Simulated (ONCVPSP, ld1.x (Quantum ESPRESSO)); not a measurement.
**Pseudopotentials across the periodic table**

Generated with ld1.x 7.5 (TM, RRKJ, ultrasoft, PAW), atompaw 4.2 or ONCVPSP 4.0.1. The cutoff is in Ry: for ld1.x and atompaw files where the sum of valence levels is converged to 10 mRy in a Bessel basis, for ONCV files where the hardest occupied wave has 1 mHa per electron of residual kinetic energy. The error is the largest all-electron minus pseudo excitation energy over each file’s own four to seven test configurations (ionisations up to +4, promotions, holes and added fractions of an electron), all of which were solved. The labels leave out finer settings (local radius, basis sizes, second energies), which also bear on the numbers. Spin-polarised tests are not counted. The rows are a selection from randomly drawn settings: files with unsolved tests, undetermined cutoffs or missed reference levels are left out.

A true bound ghost makes a file unfit for plane-wave use even where its test errors are small: the radial tests pick states by their node count and pass the ghost by.

| element | potential | cutoff (Ry) | largest error (meV) | bound ghosts |
| --- | --- | --- | --- | --- |
| O | TM, LDA (PZ), scalar-relativistic, rc 0.65/1.40 (sp), local smoothed, core correction no, reference 2s1.75 2p4.25 | 140 | +179 | none |
| F | ONCV, PBEsol, scalar-relativistic, rc 0.70/1.45/1.20 (spd), local s, core correction yes, reference 2s2 2p3.5, qcut 10.3/9.6/9.4, projectors 0/1/3 | 115 | +424 | none |
| Mo | ONCV, PBE, fully relativistic, rc 2.60/2.50/2.55 (spd), local smoothed, core correction no, reference 4d4 5s2, qcut 2.6/3.3/5.5, projectors 1/1/2 | 25 | +473 | none |
| Rh | ONCV, Wu-Cohen, scalar-relativistic, rc 1.80/1.35/1.35 (spd), local smoothed, core correction no, reference 4s2 4p6 4d8 5s1, qcut 8/9.8/7.3, projectors 2/3/2 | 64 | -7.9 | none |
| Rh | ONCV, PBE, scalar-relativistic, rc 1.80/1.80/2.15 (spd), local p, core correction no, reference 4s2 4p6 4d8.5 5s0.5, qcut 6.5/8.5/8.1, projectors 2/0/2 | 41 | +125 | none |
| Re | ONCV, PBEsol, scalar-relativistic, rc 2.75/1.40/2.60 (spd), local smoothed, core correction yes, reference 5p6 5d5 6s1.5, qcut 2.4/5.5/6.2, projectors 1/2/1 | 228 | -22 | s |
| Os | ONCV, PBE, scalar-relativistic, rc 1.40/1.85/2.00 (spd), local smoothed, core correction yes, reference 5s2 5p6 5d6 6s2, qcut 8.4/7.6/6.4, projectors 2/2/2 | 54 | -7.7 | none |
| Fm | ONCV, LDA (Perdew-Zunger), scalar-relativistic, rc 2.05/2.65/2.05/1.10 (spdf), local smoothed, core correction yes, reference 5f12 6s2 6p6 7s1 7p1, qcut 5.4/6.5/4/18.4, projectors 2/2/2/3 | 202 | -11 | s, p, d |

Fill in the row for Zr: ONCV, PBE, scalar-relativistic, rc 1.85/2.35/2.50 (spd), local smoothed, core correction yes, reference 4s2 4p6 4d2 5s1.5 5p0.5, qcut 5.8/6.8/5.7, projectors 2/2/3.

cutoff 25 Ry, largest error +8.0 meV, bound ghosts: none.

Time and hardware: 9 timed runs behind this took 1.8 to 7.8 s of wall time each (median 4.6 s), on one thread (processor not recorded).
